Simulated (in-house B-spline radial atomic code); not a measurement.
# Rf90+: [Ne] 3s2 3p2

All numbers are computed (Dirac-Kohn-Sham BP86, spherical fractional occupations; Fermi nucleus of rms radius 5.95324 fm) with a B-spline radial code for spherical atoms, not measured.

Z_r = [3n² - l(l+1)]/(2<r>); Z_e = n√(-2ε); the last column is Slater's effective charge. Values are occupation-weighted means over j. An effective charge above Z reflects the relativistic contraction of the inner shells.

```csv
shell,electrons,ε (eV),<r> (bohr),Z_r,Z_e,Slater
1s,2,-166710,0.01124,133.45,110.69,103.70
2s,2,-39972,0.0458,130.99,108.40,99.85
2p,6,-34289,0.044,113.63,100.40,99.85
3s,2,-16026,0.1141,118.31,102.96,94.15
3p,2,-14386,0.1171,106.73,97.55,94.15
```

The least bound orbital is 3p3/2 at -13710 eV, and it is also the most diffuse (<r> = 0.123 bohr).

Spin-orbit splittings of the orbital energies (j = l + 1/2 above j = l - 1/2 when positive): 2p 7357 eV, 3p 2030 eV.

For the 1s electron the small component carries 17.1 % of the norm, the zero-frequency Breit interaction raises the level by 759.4 eV, self-energy by 591.2 eV, and vacuum polarisation lowers it by 180.1 eV.

The calculation behind this took 0.52 s (wall time) on one thread (processor not recorded).
